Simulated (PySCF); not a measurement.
# Ionising HAt

r²SCAN; PySCF, scalar-relativistic core potentials, basis sets H cc-pVTZ, At cc-pVTZ-PP with ECP60. Neutral (UKS): singlet (closed shell), Re = 1.706 Å, ωe = 2157 cm⁻¹, De = 3.08 eV, HOMO -6.70 eV, LUMO -1.62 eV.

HAt⁺ (UKS): doublet (π ↑), Re = 1.726 Å, ωe = 2080 cm⁻¹. The energies at the minima are -263.19985 hartree for HAt and -262.83060 for HAt⁺.

Task: Work out the adiabatic ionisation energy, without and with harmonic zero-point energies (1 hartree = 27.2114 eV, 1 eV = 8065.5 cm⁻¹), and the change of the bond length.

Result: At r²SCAN: 0.36925 hartree = 10.048 eV between the minima; the zero-point term (2080.0 − 2157.0)/2 cm⁻¹ = -0.005 eV makes it 10.043 eV. Re changes by +2.0 pm against the neutral. Minus the HOMO energy is 6.70 eV, -3.35 eV from the value between the minima; self-interaction puts the Kohn–Sham level too high, less so with exact exchange. The electron leaves a π orbital, which is non-bonding in a hydride.

Spin–orbit coupling is left out, which matters for elements this heavy, above all for dissociation energies. States were picked by a PBE0 search and need not be the measured ground states.
